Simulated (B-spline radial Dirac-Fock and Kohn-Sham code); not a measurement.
## Subshell photoionisation cross sections of Cm⁴⁺ against photon energy

System: the Cm⁴⁺ ion in the configuration [Rn] 5f6.

Input file task.json (cfg lists n, l and occupation; rrms is the nuclear radius in fm):

```json
{"items": [{
  "Z": 96,
  "q": 4,
  "cfg": [[1, 0, 2], [2, 0, 2], [2, 1, 6], [3, 0, 2], [3, 1, 6], [3, 2, 10], [4, 0, 2], [4, 1, 6], [4, 2, 10], [4, 3, 14], [5, 0, 2], [5, 1, 6], [5, 2, 10], [5, 3, 6], [6, 0, 2], [6, 1, 6]],
  "A": 247,
  "rrms": 5.8153,
  "do": ["binding", "quiet", "photo", "scan"],
  "hv": [21.22, 34.9, 40.81, 80.8, 562.0, 600, 1000, 1110.0, 1400.0, 5414.7, 6000, 7050.0, 22162.9, 35100.0, 50100.0, 80000]
}]}
```

Launch: `python xray_run.py task.json out`

Calculated with a B-spline atomic structure program, using independent-particle photoionisation in a Dirac-Hartree-Slater potential with a Latter tail, all multipoles, thresholds from Dirac-Fock ΔSCF. Values are in kb; a dash marks an energy below the computed threshold. Values for outer subshells far above threshold carry numerical ripple of a few per cent.

```
hν (eV)   3d5/2      4s    4d3/2    5p1/2     5d3/2
    562       –       –        –     27.0      91.0
    600       –       –        –     24.1      89.7
   1000       –       –      214     13.7      63.0
   1110       –       –      205     12.5      56.2
   1400       –       –      175     9.98      41.8
 5414.7     110    4.91     15.1     1.72      3.04
   6000    81.9    4.17     11.7     1.46      2.37
   7050    50.8    3.22     7.73     1.12      1.57
22162.9    1.18   0.395    0.258    0.118    0.0548
  35100   0.225   0.154   0.0550   0.0407    0.0119
  50100  0.0598  0.0720   0.0159   0.0171   0.00345
  80000  0.0101  0.0253  0.00296  0.00516  0.000648
```

At 80000 eV the multipoles beyond E1 give 47.1 % of 3d5/2, 5.6 % of 4s, 43.5 % of 4d3/2, 19.5 % of 5p1/2, 43.4 % of 5d3/2.
